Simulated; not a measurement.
Question: These are the eigenvalues of the occupied orbitals of an atom or ion with whole-number occupations (Ry). Calculated with a radial shooting solver on a logarithmic mesh with Libxc functionals: scalar-relativistic Kohn-Sham, exchange-only LDA, spin-polarised, spherical densities, point nucleus.

1s: -9814.082
2s: -1946.079
2p: -1599.865
3s: -564.3386
3p: -469.3962
3d: -394.5349
4s: -209.6712
4p: -178.2531
4d: -149.4367
4f: -120.1275

Which element is it, and in what charge state? The configuration may be excited. Open shells, if any, are filled with parallel spins first.

Answer: Z = 97, berkelium, charge +37: Bk37+ in [Kr] 4d10 4f14. The list shows which subshells hold electrons but not how many an open one holds; the 1s level, -4907 hartree, gives Z - s = 99.1 by -(Z - s)^2/2, which with screening and relativity narrows Z to a few neighbours, and the depths of the outer levels then fix element, charge and occupations together.

Cost: the calculation behind this took 0.21 s on one thread (processor not recorded).
